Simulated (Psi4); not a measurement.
C$_{2}$H$_{3}$O, charge -1, singlet, at a GFN2-xTB geometry (a gas-phase anion, which may not be bound at this level).

Here is a job for Psi4.
```
memory 2 GB

molecule mol {
-1 1
  O     1.202222    0.357989    0.020415
  C    -0.023925    0.670557   -0.012722
  C    -0.969557   -0.665232   -0.009621
  H    -0.422319   -1.620473    0.019993
  H    -1.637080   -0.621627    0.859365
  H    -1.597490   -0.653758   -0.908618
}

set basis 6-31g*
set reference rhf

energy('ccsd')
print_variables()
```

What does this run give for the nuclear repulsion energy, coupled-cluster correlation energy (without the perturbative part)?


The nuclear repulsion energy is 60.4173 Eh and the coupled-cluster correlation energy (without the perturbative part) comes out as -0.4691 Eh.

A gas-phase anion may not be bound at this level; its values then depend on the basis.
